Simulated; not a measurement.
Consider the redistribution: `BO[SiH2]C#C` + `OB(F)Br` → `BO[SiH2]Br` + `C#CB(O)F`.

Gas-phase electronic energies from the program, PBE0-D4/def2-TZVP geometries. CCSD(T)/CBS is the MP2 limit (def2-TZVPP, def2-QZVPP) plus CCSD(T) − MP2 in def2-TZVPP, frozen cores. DFT in def2-TZVPP. B3LYP here is the variant with VWN-RPA as its local correlation; programs differ in this. HSE06 is defined as in plane-wave codes. For Br outer-core shells are correlated without core-valence functions, which leaves a few kJ/mol of doubt a bond. Scalar relativity is left out up to krypton. Each species was taken in one conformer, which may not be the lowest.

```tsv
level	ΔE (kcal/mol)	difference from CCSD(T)/CBS
PBE-D4	-7.6	0.0
revPBE-D4	-7.1	0.5
BLYP-D4	-7.4	0.2
B3LYP-D4	-7.8	-0.2
r2SCANh-D4	-7.6	0.0
r2SCAN0-D4	-7.8	-0.2
HSE06-D4	-7.9	-0.3
CAM-B3LYP-D4	-7.8	-0.2
PBE	-7.7	-0.1
revPBE	-7.6	0.0
r2SCAN	-7.5	0.1
PBE0	-7.9	-0.3
RPA@PBE/def2-TZVPP	-6.0	1.6
CCSD/def2-SVP	-6.7	0.9
CCSD(T)/def2-SVP	-6.4	1.2
SCS-MP2/def2-TZVPP	-6.7	0.9
CCSD(T)/CBS	-7.6	0
```

Largest T1 diagnostic among the species: 0.014.

In def2-TZVPP, CCSD(T) changes the Hartree–Fock value by +1.8 kcal/mol (the triples alone add +0.3 kcal/mol) and MP2 changes it by +1.9 kcal/mol. Leaving LDA and LC-ωPBE aside and taking each functional with its dispersion term where it has one, the values, not all of them listed here, spread over 1.2 kcal/mol, from BHLYP-D4 to revPBE-D4. At CCSD(T), def2-SVP lies +1.2 kcal/mol from the extrapolated value and def2-TZVPP +0.9 kcal/mol.

CCSD(T)/CBS has its own doubt, a few kJ/mol and more with outer-core shells, so smaller differences from it don't rank the levels.

Wall times of runs on species here (5 to 10 atoms): HSE06-D4/def2-TZVPP single point, 1.2 s on 2 threads; PBE0-D4/def2-TZVPP single point (4 runs), 1.1 to 2.9 s each on 2 to 4 threads; r2SCANh-D4/def2-TZVPP single point (4 runs), 1.9 to 4.5 s each on 2 to 4 threads; PBE0-D4/def2-TZVP vibrational analysis (4 runs), 33 s to 2.5 min each on 2 to 4 threads. They ran on Arm Neoverse V2 or Intel Xeon Platinum 8488C (where recorded). Some hosts were shared with other jobs. The program was a development build.
